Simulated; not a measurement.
F6In2, charge +1, doublet, at a GFN2-xTB geometry of the parent state (such geometries of metal compounds can be far from the true shape) (a state made from the parent by changing its charge; the spin is typed, not shown lowest) (core potentials on In); HF/def2-SV(P).

Here is a job for the program.
Input:
```yaml
crystal:
  periodic: [false, false, false]
  atoms:
    - {symbol: In, position_ang: [1.74099169, -0.01457952, -0.01075357]}
    - {symbol: In, position_ang: [-1.74099169, 0.01457952, 0.01075357]}
    - {symbol: F, position_ang: [0.01100929, 1.31810804, -0.00467725]}
    - {symbol: F, position_ang: [2.57153792, 0.70450355, 1.59715992]}
    - {symbol: F, position_ang: [2.53945477, -0.74730434, -1.62872896]}
    - {symbol: F, position_ang: [-0.01100929, -1.31810804, 0.00467725]}
    - {symbol: F, position_ang: [-2.55148641, -0.69320596, 1.63384055]}
    - {symbol: F, position_ang: [-2.55950628, 0.73600675, -1.60227151]}
basis:
  gaussian:
    orbitals: def2-SV_P_.json
hamiltonian:
  xc: hf
total_charge: 1
magnetization: {spin_polarized: true, initial_magnetization: 1}
```
The basis file holds def2-SV(P) in the JSON format of the Basis Set Exchange.

It wrote (shortened):

```
Functional definition: HF
1434 factors; integrals over basis functions are off by at most 4.0e-4 eV
mean field evaluation 1: about -26499.5694 eV, gradient 5.1e1 eV
mean field evaluation 2: about -26499.7381 eV, gradient 5.1e1 eV
mean field evaluation 4: about -26508.7966 eV, gradient 2.2e0 eV
mean field evaluation 8: about -26508.9126 eV, gradient 4.7e-1 eV
mean field evaluation 16: about -26508.9246 eV, gradient 1.0e-1 eV
mean field evaluation 32: about -26511.6017 eV, gradient 1.2e-1 eV
mean field evaluation 64: about -26509.1491 eV, gradient 1.4e0 eV
mean field evaluation 96: about -26511.5808 eV, gradient 7.6e-2 eV
mean field evaluation 128: about -26511.0371 eV, gradient 7.4e0 eV
mean field evaluation 160: about -26511.6060 eV, gradient 1.5e-1 eV
mean field evaluation 192: about -26509.2622 eV, gradient 1.6e0 eV
mean field evaluation 224: about -26508.9877 eV, gradient 2.0e1 eV
mean field -26511.60653707 eV, -974.2835700252 hartree, gradient 5.6e-6 eV, S^2 0.753538; 4 other end points of the search recorded, 0 dependent functions left out
reference -26511.60653707 eV, -974.2835700252 hartree; 48, 47 occupied and 88, 89 virtual orbitals, 1434 factors
Total energy: -26511.60653707 eV, -974.2835700252 hartree
```
